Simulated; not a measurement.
**Energy profile**

The step: CH₄BFO ([CH3][B]([OH])[F]) → CH₂BF ([CH2][B][F]) + H₂O (still joined by a long B–O bond); bonds formed: O2–H4; bonds broken: C3–H4; bonds weakened to dative contacts: B1–O2 (atoms numbered as in the saddle structure below).

```xyz
8
angstrom
B -0.3930 0.4351 0.4198
O -0.2930 -1.0642 0.8342
C 0.2852 0.5181 -0.8561
H -0.1251 -0.9631 -0.2874
F -1.2473 1.1243 1.1507
H 0.4726 -1.3139 1.3677
H 1.2195 -0.0150 -1.0284
H 0.0813 1.2786 -1.6004
```

Electronic energies by CCSD(T) at an estimated basis limit (MP2 extrapolated from triple and quadruple zeta, plus CCSD(T) − MP2 in triple zeta), on PBE0-D4/def2-TZVP structures; CH₄BFO, closed shell; no counterpoise correction. Computed with an electronic-structure code (basis: def2-TZVPP and def2-QZVPP); correlated methods freeze the cores. Extrapolation: Hartree–Fock as exp(−7.88 √X), correlation as X^−2.97.

**Question.** Give the profile in kJ/mol, counted from the start structure. (To be estimated.)

**Answer.** By the calculation:
```tsv
point	kJ/mol
start structure	0.0
saddle	370.2
end structure	314.6
separated: CH₂BF (linked as [CH2][B][F]; B1, C3, F5, H7, H8; singlet) + H₂O (O2, H4, H6; singlet)	378.9
```

The T1 diagnostic stays at or below 0.014.

For scale, one of the runs: CCSD(T)/def2-TZVPP, 180 basis functions, launched by `dft run in.yaml --threads 2 --pin off --events-out ev --progress --plain --max-ram 4352MiB`. Time: 51 s of wall clock on 2 CPU threads of an Arm Neoverse V1; the host was shared. Peak host memory: 1.9 GiB.
